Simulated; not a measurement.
Q: The einsteinium ion Es11+ is in [Hg] 5f5 6p3. Calculated with a radial shooting solver on a logarithmic mesh with Libxc functionals: scalar-relativistic Kohn-Sham, PBEsol, spin-polarised, spherical densities, finite nucleus; Fermi nuclear charge, rms radius of each element as measured or else 0.836 A^(1/3) + 0.57 fm. Open shells are filled with parallel spins first. One electron is removed from 5d, 6s, 5f, 6p in turn, with full relaxation. Which removal costs least, and what does each cost?

A: 6p 191.37 eV; 5f 195.92 eV; 6s 230.38 eV; 5d 328.52 eV. The 6p electron leaves first.

Cost: 5 timed runs behind this needed 0.31 to 0.33 s of wall time each (median 0.32 s), on one thread (processor not recorded).
